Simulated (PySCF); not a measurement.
Input for PySCF:
```python
from pyscf import gto, scf, dft

mol = gto.Mole()
mol.atom = '''
    Si   -0.00000000   -0.00000000   -0.54026507
    O     0.00000000    0.00000000    0.94546388
'''
mol.basis = '6-31g**'
mol.charge = 1
mol.spin = 1
mol.verbose = 4
mol.build()

mf = dft.UKS(mol)
mf.xc = 'camb3lyp'
mf.grids.atom_grid = (99, 590)
mf.grids.prune = None
mf.kernel()
```

**Question.** What does this run give for the <S^2>, Mulliken (on the basis functions themselves) charges in atom order, nuclear repulsion energy, HOMO energy?

**Answer.** 
* **<S^2>**: 0.760
* **Mulliken (on the basis functions themselves) charges in atom order**: Si1 1.19, O2 -0.19
* **nuclear repulsion energy**: 39.8914 Eh
* **HOMO energy**: -19.43 eV

These values belong to the state on which the SCF converged, which isn't shown to be the lowest.
